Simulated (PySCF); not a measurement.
Compound: C2H7GeNS2.
SMILES: `[NH2][GeH]1[S]CC[S]1`

Jobs on this species (13 atoms, 90 electrons) with PySCF (density fitting). Hardware of each: Arm Neoverse N1, one thread, no GPU (shared host). The host was shared with other jobs, so the times are rough.

| level and settings | work | basis functions | SCF cycles | wall time |
| --- | --- | --- | --- | --- |
| delta-SCF UKS SCAN, pcX-2 on the ionised atom, pcseg-1 elsewhere, spin-free X2C | ΔSCF core ionisation, 4 holes | 182 | ? | ? |
| B3LYP/pcSseg-2 | shieldings, ring-centre shieldings | 355 | 12 | 1.9 min |
| PBE0-D3(BJ)/def2-SVP, grid level 1 | geometry optimisation from a GFN2-xTB start | 145 | 45 | 1.9 min |
| CAM-B3LYP/def2-SVPD | 10 singlets by full TDDFT, 4 Tamm–Dancoff triplets, polarisability, ΔSCF ions | 208 | 11 | 5.6 min |
| PBE0/pcSseg-1 | shieldings, ring-centre shieldings, charges and field gradients | 175 | 12 | 36 s |

Task: Fill in the missing figures.

Result: 
- delta-SCF UKS SCAN, pcX-2 on the ionised atom, pcseg-1 elsewhere, spin-free X2C; ΔSCF core ionisation, 4 holes: 49 s, 67 SCF cycles

Task: What do all jobs in the table cost together?

Result: About 11 min; the longest takes about 52 % of that, and about 9.3 times as long as the shortest.
